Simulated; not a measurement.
Compare A (`S=C[CH2][GeH3]`) with its isomer B (`S[CH]1[CH2][GeH2]1`).

Program: an electronic-structure code. Geometries: PBE0-D4/def2-TZVP. ΔE: electronic, gas phase. CCSD(T)/CBS adds triple-zeta CCSD(T) − MP2 to the extrapolated MP2 energy (def2 sets, frozen cores). DFT in def2-TZVPP. For Ge outer-core shells are correlated without core-valence functions, which leaves a few kJ/mol of doubt a bond. Scalar relativity is left out up to krypton. One conformer a species, not always the lowest.

(1) Which isomer does CCSD(T)/CBS put lower? Give the gap. (An estimate is asked.)

(2) Give E(B) − E(A) in kcal/mol with PBE0-D4, CCSD/def2-TZVPP, PBE-D4, r2SCAN-D4, B2PLYP, MP2/def2-TZVPP, ωB97M-V. (Best estimate.)

Largest T1 diagnostic: 0.015.

Answers

(1) The calculation gave: A, by 13.9 kcal/mol.

(2) The calculation gave: PBE0-D4 13.0, CCSD/def2-TZVPP 15.8, PBE-D4 14.0, r2SCAN-D4 14.8, B2PLYP 17.2, MP2/def2-TZVPP 13.8, ωB97M-V 14.4. None reverses the order clearly.

From PBE to PBE0 (25 % exact exchange), in def2-TZVPP and without D4, E(B) − E(A) moves by −1.1 kcal/mol. In def2-TZVPP, CCSD(T) changes the Hartree–Fock value by −5.9 kcal/mol (the triples alone add +0.1 kcal/mol) and MP2 changes it by −7.9 kcal/mol.

Wall times of runs on species here (10 atoms): PBE-D4/def2-TZVPP single point (2 runs), 2.7 to 4 s each; CCSD(T)/def2-TZVPP single point (2 runs), 2.5 to 3.7 min each. They ran on 4 threads of Arm Neoverse N1 or Arm Neoverse V1. The hosts were shared with other jobs. The program was a development build.
